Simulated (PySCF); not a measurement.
A survey of $^{17}$O NMR shifts

[PySCF 2.14.0 with density-fitted response routines: geometry from GFN2-xTB; shielding tensors at PBE0/pcSseg-1 (GIAO); non-relativistic Hamiltonian; rapidly exchanging positions averaged; gas phase; one conformer]

Shieldings were converted by a linear fit to measured shifts: $^{17}$O: δ = 266.70 − 0.911σ (rms 10.7 ppm, 155 shifts, 12.2 ppm with the 3 outliers that the fit left out vs liquid water, solution or neat liquid). Occasional misses reach two or three times the rms, and more in compound classes unlike the fitted ones.

Problem. Give the $^{17}$O shifts of `CO[C@@H]1[C@H]([SiH3])[C@@H]1CO`, `C/N=C1/C=C(C(=O)O)C1`, `O=C(F)/C(=C/F)C(F)(F)F`, `CC[SiH]1OCCCO1`, `C=C1C[C@@]1(C=O)C(N)=O`.

Solution. 
```tsv
compound	environment	δ (ppm)
[CH3:1][O:2][C@@H:3]1[C@H:4]([SiH3:5])[C@@H:6]1[CH2:7][OH:8]	O8: alcohol oxygen	-3.7
[CH3:1][O:2][C@@H:3]1[C@H:4]([SiH3:5])[C@@H:6]1[CH2:7][OH:8]	O2: ether oxygen	-15.3
[CH3:1]/[N:2]=[C:3]1/[CH:4]=[C:5]([C:6](=[O:7])[OH:8])[CH2:9]1	O7: carbonyl oxygen	370.5
[CH3:1]/[N:2]=[C:3]1/[CH:4]=[C:5]([C:6](=[O:7])[OH:8])[CH2:9]1	O8: acid hydroxyl oxygen	150.0
O=C(F)/C(=C/F)C(F)(F)F	carbonyl oxygen	375.7
CC[SiH]1OCCCO1	oxygen bonded to C, Si, in a 6-membered ring (×2)	2.8
[CH2:1]=[C:2]1[CH2:3][C@@:4]1([CH:5]=[O:6])[C:7]([NH2:8])=[O:9]	O6: aldehyde oxygen	522.7
[CH2:1]=[C:2]1[CH2:3][C@@:4]1([CH:5]=[O:6])[C:7]([NH2:8])=[O:9]	O9: amide-type carbonyl oxygen	315.9
```

In solution the two oxygens of a carboxylic acid give one averaged line by proton exchange, and hydrogen bonding shields acid and N–H amide carbonyl oxygens by tens of ppm; neither is in these numbers.

Time and hardware: 5 timed runs behind this (PBE0/pcSseg-1 NMR shielding; inputs of 11 to 20 atoms) needed 34 s to 2 min of wall time each (median 60 s), on one thread of various Arm Neoverse and Intel Xeon processors. The hosts were shared with other jobs.
